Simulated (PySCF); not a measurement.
All of these have the formula C7H5F3. The calculation used TDDFT PBE0/def2-SVPD, vertical, gas phase, core orbitals frozen in the response in PySCF 2.14.0, density-fitted response routines. Geometries: GFN2-xTB; one conformer of each isolated species. Triplets are in the Tamm–Dancoff approximation.

A. `FC(F)=C(F)C1=CC=CC1`
B. `Fc1ccccc1C(F)F`
C. `FC1=C[C@@]2(C(F)F)C=C[C@@H]12`

Lowest singlet levels (six at most, fewer where fewer were computed) with oscillator strengths:

1. 288 nm (f 0.304); 221 nm (f 0.002); 216 nm (f 0.009); 206 nm (f 0.002); 195 nm (f 0.001); 189 nm (f 0.122); T1 2.38 eV
2. 232 nm (f 0.001); 205 nm (f 0.020); 177 nm (f 0.023); 175 nm (f 0.004); 170 nm (f 0.022); 169 nm (f 0.002); T1 3.86 eV
3. 230 nm (f 0.024); 201 nm (f 0.020); 175 nm (f 0.550); 173 nm (f 0.579); 172 nm (f 0.002); 168 nm (f 0.004); T1 4.10 eV

Task: Match each spectrum to its molecule.

Result: 1 = A, 2 = C, 3 = B.
- A: S1 at 4.31 eV, HOMO→LUMO (97%); Löwdin shares by element: HOMO carbon 62% or more (atoms not listed hold the other 38%); LUMO carbon 60% or more (atoms not listed hold the other 40%); HOMO -6.21 and LUMO -1.50 eV; point group Cs.
- B: S1 at 5.38 eV, HOMO→LUMO (72%), HOMO-1→LUMO+1 (27%); Löwdin shares by element: HOMO carbon 67% or more (atoms not listed hold the other 33%); LUMO carbon 69% or more (atoms not listed hold the other 31%); HOMO -7.74 and LUMO -1.17 eV.
- C: S1 at 5.34 eV, HOMO→LUMO (97%); Löwdin shares by element: HOMO carbon 80% or more (atoms not listed hold the other 20%); LUMO carbon 69% or more (atoms not listed hold the other 31%); HOMO -7.42 and LUMO -0.90 eV.
B and C have S1 within 0.05 eV of each other; their strongest listed levels stand at 7.16 eV (f 0.579) and 7.02 eV (f 0.023).

Timing: 3 timed runs behind this (TDDFT PBE0/def2-SVPD; inputs of 15 atoms) took 38 to 61 s of wall time each, on one thread of various AMD EPYC and Arm Neoverse processors. The hosts were shared, so the times are rough.
